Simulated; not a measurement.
Someone proposes this structure and relaxes it. Ti(OH)4 (intended: bonds 4 H–O, 4 O–Ti), every atom displaced at random, sigma 0.30 A.

```xyz
9

Ti    -0.1842     0.2378     0.2761
O      1.5087    -0.3233    -0.8158
H      2.8181    -0.7335    -1.1611
O      0.1683    -0.0067     1.6384
H      0.8341     1.0770     2.6682
O     -1.1280     1.3615    -0.3704
H     -1.1626     1.4627    -1.8599
O     -1.2752    -1.1189    -0.4984
H     -1.5792    -1.9566     0.1229
```
Charge 0, spin multiplicity 3.

Q: What does the optimisation end at, by PBE/def2-TZVP, unrestricted?

A: After 86 energy evaluations the energy has fallen by 9.13 eV and it ends as a complex of H3O4Ti + H (closest contact H5···H7 2.2 Å). Against the start: Newly counted as bonds: O2–H3 (1.41 → 0.97 Å), O6–H7 (1.49 → 0.97 Å). The end point (C1): minimum of the loosely bound pieces.

Final geometry:
```xyz
9

Ti    -0.1512    -0.4836    -0.0411
O      1.6273    -0.5961    -0.4813
H      2.0507    -1.0792    -1.2090
O     -0.2707    -1.0995     1.6369
H      0.8669     3.6055     1.5637
O     -0.8001     1.2364     0.1843
H     -0.2990     1.9746     0.5764
O     -1.2034    -1.4147    -1.1981
H     -1.8205    -2.1434    -1.0319
```

Another start of this set ends 1.36 eV lower at this level (the intended structure, bonds 4 H–O, 4 O–Ti; C1). At the end point <S²> = 2.01. The multiplicity was held at 3; other spin states were not compared, and one may lie lower. Which piece holds the spin is not read from the run. Distances between the pieces and their soft modes are only loosely converged. Bonds are judged by distance (1.2 times the sum of covalent radii, 1.32 for bridging hydrogen, 1.5 where pieces are held stiffly; atoms across a flat four-ring of two O, N, S or halogen bridges, and doubly bridged s-block atoms, are not joined).
